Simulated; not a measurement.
Values are calculated unless marked as measured or tabulated.
Exchange energies: the exact (Fock) value of the Kohn-Sham orbitals and density-functional approximations, in hartree. Species: Ti4+ [Ar]; As4+ [Ar] 3d10 4s1. Code: a radial shooting solver on a logarithmic mesh with Libxc functionals. Model: non-relativistic Kohn-Sham, exchange-only B88, spin-polarised, spherical densities, point nucleus. Every spin shell is full or empty, so the densities are truly spherical. Functionals are evaluated on that one density, not self-consistently.

exact: Ti4+ -39.6650; As4+ -80.1703
LDA: Ti4+ -36.776; As4+ -75.598
B88: Ti4+ -39.659; As4+ -80.297
PBEsol: Ti4+ -38.376; As4+ -78.143
revPBE: Ti4+ -39.583; As4+ -80.078
PW91: Ti4+ -39.615; As4+ -80.249
PW86: Ti4+ -39.795; As4+ -80.306
OPTX: Ti4+ -39.751; As4+ -80.910
SOGGA: Ti4+ -38.361; As4+ -78.126
TPSS: Ti4+ -39.715; As4+ -80.192
MS2: Ti4+ -39.649; As4+ -79.900
TASK: Ti4+ -38.529; As4+ -78.232
MVS: Ti4+ -39.595; As4+ -80.236

Run times: of two timed runs behind this, the shorter took 0.09 s of wall time and the longer 0.12 s, on one thread (processor not recorded).
